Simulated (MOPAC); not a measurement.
MOPAC input (AM1):

```
AM1 FORCE THERMO(298,298) PRECISE LET CHARGE=1 GEO-OK AUX(PRECISION=9) THREADS=1
H4BrO

Br    0.40323455 1    0.09355732 1    0.53366726 1
H    -0.24344534 1    1.13107598 1    1.29589318 1
O    -1.40746397 1   -0.33401498 1   -1.87272038 1
H    -1.71207664 1   -1.27777495 1   -1.89443716 1
H    -0.89457035 1   -0.17192991 1   -2.70614842 1
H    -0.75423297 1   -0.18560097 1   -1.01262171 1
```

Output:

```
 *******************************************************************************
 **                                                                           **
 **                              MOPAC v23.2.5                                **
 **                                                                           **
 *******************************************************************************
 ** MOPAC's Digital Object Identifier: https://doi.org/10.5281/zenodo.6511958 **
 **                                                                           **
 ** Please cite the open-source release paper for use of this MOPAC version:  **
 ** J. E. Moussa and J. J. P. Stewart (2026)                                  **
 ** MOPAC: An open-source semiempirical molecular orbital program             **
 ** J. Open Source Softw., 11(119), 8025, https://doi.org/10.21105/joss.08025 **
 *******************************************************************************

                              AM1 CALCULATION RESULTS

 *******************************************************************************
 *  AM1        - The AM1 Hamiltonian to be used
 *  GEO-OK     - OVERRIDE INTERATOMIC DISTANCE AND OTHER SAFETY CHECKS
 *
 *
 *
 *                 CHARGE ON SYSTEM = +1
 *
 *
 *
 *  LET        - OVERRIDE SOME SAFETY CHECKS
 *  PRECISE    - TIGHTER CRITERIA TO BE USED
 *  FORCE      - FORCE CALCULATION SPECIFIED
 *  AUX        - OUTPUT AUXILIARY INFORMATION
 *  THERMO     - THERMODYNAMIC QUANTITIES TO BE CALCULATED
 *******************************************************************************
AM1 FORCE THERMO(298,298) PRECISE LET CHARGE=1 GEO-OK AUX(PRECISION=9) THREADS=1
 H4BrO

   ATOM   CHEMICAL          X               Y               Z
  NUMBER   SYMBOL      (ANGSTROMS)     (ANGSTROMS)     (ANGSTROMS)

     1      Br          0.40323455  *   0.09355732  *   0.53366726  *
     2       H         -0.24344534  *   1.13107598  *   1.29589318  *
     3       O         -1.40746397  *  -0.33401498  *  -1.87272038  *
     4       H         -1.71207664  *  -1.27777495  *  -1.89443716  *
     5       H         -0.89457035  *  -0.17192991  *  -2.70614842  *
     6       H         -0.75423297  *  -0.18560097  *  -1.01262171  *

          CARTESIAN COORDINATES

    NO.       ATOM           X           Y           Z

     1        Br          0.4032      0.0936      0.5337
     2         H         -0.2434      1.1311      1.2959
     3         O         -1.4075     -0.3340     -1.8727
     4         H         -1.7121     -1.2778     -1.8944
     5         H         -0.8946     -0.1719     -2.7061
     6         H         -0.7542     -0.1856     -1.0126

  H: (AM1): M.J.S. DEWAR ET AL, J. AM. CHEM. SOC. 107 3902-3909 (1985)
  O: (AM1): M.J.S. DEWAR ET AL, J. AM. CHEM. SOC. 107 3902-3909 (1985)
 Br: (AM1): M.J.S. DEWAR AND E. G. ZOEBISCH, THEOCHEM, 180, 1 (1988).

           Empirical Formula: H4 O Br  =     6 atoms
[...]
 TRAVEL (Ang.)       0.3087         O 3 -- H 4         +11.9% ( 34.9%)      7.6%
 REDUCED MASS        0.4532         O 3 -- H 5         +11.9% ( 34.9%)      7.6%
 EFFECTIVE MASS      1.4834
 FORCE CONSTANT      0.6511

 VIBRATION          8    5A'         ATOM PAIR     ENERGY CONTRIBUTION    RADIAL
 FREQUENCY          1702.23         O 3 -- H 5         +37.6% ( 52.9%)      0.9%
 TRANSITION DIPOLE   1.0346         O 3 -- H 4         +37.6% ( 52.9%)      0.9%
 TRAVEL (Ang.)       0.3119         Br1 -- H 6         +13.0% ( 31.1%)     61.1%
 REDUCED MASS        0.4071         O 3 -- H 6         +11.7% ( 29.5%)     68.6%
 EFFECTIVE MASS      1.2755
 FORCE CONSTANT      0.6951

 VIBRATION          9    6A'         ATOM PAIR     ENERGY CONTRIBUTION    RADIAL
 FREQUENCY          2048.37         O 3 -- H 6         +49.7% ( 96.3%)    100.0%
 TRANSITION DIPOLE   5.2953         Br1 -- H 6         +42.8% ( 89.4%)     99.9%
 TRAVEL (Ang.)       0.1999         O 3 -- H 5          +2.6% ( 22.0%)     19.7%
 REDUCED MASS        0.8242         O 3 -- H 4          +2.6% ( 22.0%)     19.7%
 EFFECTIVE MASS      1.6624
 FORCE CONSTANT      2.0374

 VIBRATION         10    7A'         ATOM PAIR     ENERGY CONTRIBUTION    RADIAL
 FREQUENCY          2346.04         Br1 -- H 2         +95.1% ( 98.0%)    100.0%
 TRANSITION DIPOLE   1.0456         O 3 -- H 6          +2.5% ( 15.7%)     99.9%
 TRAVEL (Ang.)       0.1756         Br1 -- H 6          +2.2% ( 15.0%)     64.9%
 REDUCED MASS        0.9324
 EFFECTIVE MASS      1.2231
 FORCE CONSTANT      3.0237

 VIBRATION         11    4A"         ATOM PAIR     ENERGY CONTRIBUTION    RADIAL
 FREQUENCY          3171.88         O 3 -- H 4         +49.7% ( 72.7%)     97.0%
 TRANSITION DIPOLE   1.6881         O 3 -- H 5         +49.7% ( 72.7%)     97.0%
 TRAVEL (Ang.)       0.2022         O 3 -- H 6          +0.6% (  7.9%)      0.0%
 REDUCED MASS        0.5199
 EFFECTIVE MASS      1.5115
 FORCE CONSTANT      3.0817

 VIBRATION         12    8A'         ATOM PAIR     ENERGY CONTRIBUTION    RADIAL
 FREQUENCY          3305.00         O 3 -- H 4         +49.3% ( 67.8%)     98.1%
 TRANSITION DIPOLE   0.8400         O 3 -- H 5         +49.3% ( 67.8%)     98.2%
 TRAVEL (Ang.)       0.2082         O 3 -- H 6          +0.7% (  8.3%)     13.9%
 REDUCED MASS        0.4705         Br1 -- H 6          +0.7% (  8.3%)     96.4%
 EFFECTIVE MASS      1.1985
 FORCE CONSTANT      3.0281

      SYMMETRY NUMBER FOR POINT-GROUP Cs  =  1

          SYSTEM IS A GROUND STATE

 H4BrO

          MOLECULE IS NOT LINEAR

          THERE ARE 12 GENUINE VIBRATIONS IN THIS SYSTEM
          THIS THERMODYNAMICS CALCULATION IS LIMITED TO
          MOLECULES WHICH HAVE NO INTERNAL ROTATIONS

                    CALCULATED THERMODYNAMIC PROPERTIES
                                          *
   TEMP. (K)   PARTITION FUNCTION   H.O.F.    ENTHALPY  HEAT CAPACITY ENTROPY
                                   KCAL/MOL   CAL/MOLE    CAL/K/MOL  CAL/K/MOL

 298.00  VIB.     0.5071D+01                  1319.9247     8.2952     7.6556
         ROT.     0.2090D+05                   888.2803     2.9808    22.7482
         INT.     0.1060D+06                  2208.2050    11.2760    30.4038
         TRA.     0.9658D+27                  1480.4672     4.9680    39.7138
         TOT.                      120.039    3688.6722    16.2441    70.1176

   *: NOTE: HEATS OF FORMATION ARE RELATIVE TO THE
            ELEMENTS IN THEIR STANDARD STATE AT 298K
              (=  Standard Enthalpy of Formation).

            Hvib:  Zero-point energy is not included.
                   frequencies of less than zero cm-1 are not included.
            Hrot = (3/2)RT
            Htra = (3/2)RT + pV = (5/2)RT

            Heat capacity is Cp, not Cv

          For more information, see: HTTP://OpenMOPAC.net/Manual/thermochemistry.html

           FORCE CONSTANT IN CARTESIAN COORDINATES (Millidynes/A)

    ATOM   CHEMICAL       X               Y               Z
   NUMBER   SYMBOL  FORCE CONSTANT  FORCE CONSTANT  FORCE CONSTANT

      1      Br        3.299604        1.021390        0.021387
      2       H        3.202424        0.100909        0.003635
      3       O        5.191986        4.728830        8.221212
      4       H        2.110786        0.858439        4.208438
      5       H        2.110886        0.858428        4.208348
      6       H        0.652041        2.268029        0.871036

 **********************
 *                    *
 * JOB ENDED NORMALLY *
 *                    *
 **********************

 == MOPAC DONE ==
```

The dipole moment of an ion depends on the origin.
